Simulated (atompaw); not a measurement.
## How hard is this nobelium PAW (atompaw) potential?

```
Element                 : No
Generator               : atompaw 4.2.0.5
Type                    : PAW
Functional              : PBE
Relativity              : scalar-relativistic
Frozen core             : [Xe] 4f14 5d10
Valence charge          : 24
Reference configuration : 5f14 6s2 6p6 7s2 7p0
Partial waves           : 6s (bound): rc 2.25 bohr; 7s (bound): rc 3.00 bohr; 6p (bound): rc 2.05 bohr; 7p (bound, empty): rc 3.00 bohr; 6d channel at 0.05 Ry: rc 3.00 bohr; 6d channel at 2.8 Ry: rc 3.00 bohr; 5f (bound): rc 1.15 bohr; 5f channel at 1.2 Ry: rc 1.15 bohr
Local potential         : troulliermartins scheme with l = 4 at 1 Ry, radius 2.70 bohr
Core correction         : smooth core density matched at 2.95 bohr
Augmentation charge     : sinc compensation charge, radius 2.55 bohr; PAW radius 3.00 bohr; waves and projectors: custom polynom vanderbiltortho
```

The pseudo-atom Hamiltonian at the reference potential is diagonalised in spherical Bessel functions j_l(qr) that vanish at 20 bohr, with q² up to the cutoff. All-electron valence levels (Ry): 6s -4.7044, 7s -0.3034, 6p -1.8818, 7p -0.0579, 5f -0.4247.

Problem. How do the lowest levels (Ry) of each channel move with the cutoff, and are there ghosts?

Solution.

| cutoff (Ry) | s #1 | s #2 | s #3 | p #1 | p #2 | d #1 | d #2 | f #1 | f #2 | Σ f·Δε (mRy) |
| --- | --- | --- | --- | --- | --- | --- | --- | --- | --- | --- |
| 8 | -4.6803 | -0.3033 | 0.0019 | -1.6127 | -0.0577 | -0.0170 | 0.0688 | 0.1007 | 0.2155 | 9018.4 |
| 21 | -4.7043 | -0.3034 | 0.0019 | -1.8811 | -0.0578 | -0.0181 | 0.0684 | 0.1007 | 0.2153 | 7359.6 |
| 50 | -4.7044 | -0.3034 | 0.0019 | -1.8818 | -0.0578 | -0.0181 | 0.0684 | 0.0992 | 0.1236 | 7334.2 |
| 90 | -4.7044 | -0.3034 | 0.0019 | -1.8818 | -0.0578 | -0.0181 | 0.0684 | -0.4155 | 0.1007 | 129.5 |
| 180 | -4.7044 | -0.3034 | 0.0019 | -1.8818 | -0.0578 | -0.0181 | 0.0684 | -0.4242 | 0.1007 | 8.0 |
| 350 | -4.7044 | -0.3034 | 0.0019 | -1.8818 | -0.0578 | -0.0181 | 0.0684 | -0.4247 | 0.1007 | 0.1 |
| 400 | -4.7044 | -0.3034 | 0.0019 | -1.8818 | -0.0578 | -0.0181 | 0.0684 | -0.4247 | 0.1007 | 0.0 |

Result: no extra level below or beside the all-electron valence levels (s, p, d, f tested); 10 mRy is reached at 160 Ry and 1 mRy at 260 Ry.

Cost: the atompaw run behind this needed 18 s of wall time on one thread (processor not recorded).
